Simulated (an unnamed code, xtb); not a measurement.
One start, two levels: Ge(Et)4, ligands placed rigidly round Ge3: trigonal monopyramidal.

```xyz
29

C      1.5157     1.0819     1.0931
C      0.0426     1.1975     0.7275
Ge    -0.5809    -0.1242    -0.6638
C     -0.6871     1.3548    -2.0214
C      0.6818     1.8531    -2.4606
C     -2.1895    -0.5661     0.4769
C     -1.9594    -1.6796     1.4881
C      1.1248    -1.1634    -0.4411
C      1.1271    -2.0467     0.7979
H      1.7481     0.0802     1.4462
H      2.1444     1.2926     0.2303
H      1.7702     1.7886     1.8819
H     -0.5633     1.0522     1.6218
H     -0.1615     2.2057     0.3692
H     -1.2625     2.1829    -1.6083
H     -1.2380     0.9878    -2.8887
H      1.2202     2.2873    -1.6208
H      1.2798     1.0348    -2.8567
H      0.5885     2.6138    -3.2350
H     -2.4947     0.3385     1.0035
H     -3.0115    -0.8417    -0.1845
H     -1.1583    -1.4147     2.1752
H     -2.8617    -1.8623     2.0707
H     -1.6874    -2.6054     0.9854
H      1.2790    -1.7759    -1.3303
H      1.9574    -0.4609    -0.3937
H      0.9769    -1.4486     1.6943
H      0.3272    -2.7827     0.7457
H      2.0723    -2.5796     0.8971
```
Charge 0, spin multiplicity 1.

With GFN2-xTB (xtb) the first stationary point (minimum) lies 33.2 kcal/mol below the start; the intended bonds are there, in a shape that is tetrahedral; point group C2.

**Question.** What does PBE0/def2-SVP, restricted as run in the unnamed code give from the same start?

**Answer.** The same connectivity: the first stationary point (minimum) lies 41.5 kcal/mol below the start; the intended bonds are there, in a shape that is tetrahedral; point group C2.
Distances (Å): C1–C2 1.525, C1–H10 1.102, C1–H11 1.101, C1–H12 1.103, C2–Ge3 1.974, C2–H13 1.104, C2–H14 1.104, Ge3–C4 1.975, Ge3–C6 1.975, Ge3–C8 1.974, C4–C5 1.525, C4–H15 1.104, C4–H16 1.104, C5–H17 1.101 (the first ones only); angles (°): C2–C1–H10 111.9, C2–C1–H11 111.9, C2–C1–H12 111.9, H10–C1–H11 107.0, H10–C1–H12 107.0, H11–C1–H12 106.9, C1–C2–Ge3 115.7, C1–C2–H13 110.1, C1–C2–H14 110.4, Ge3–C2–H13 107.3, Ge3–C2–H14 107.2, H13–C2–H14 105.6, C2–Ge3–C4 111.3, C2–Ge3–C6 108.8 (the first ones only). PBE0: Another start of this set ends 1.21 kcal/mol lower at this level (tetrahedral; that end against this one: another conformation, C–C–Ge–C torsions 57/63° against 40/59/61°; S4). Bonds are judged by distance (1.2 times the sum of covalent radii, 1.32 for bridging hydrogen, 1.5 where pieces are held stiffly; atoms across a flat four-ring of two O, N, S or halogen bridges, and doubly bridged s-block atoms, are not joined).
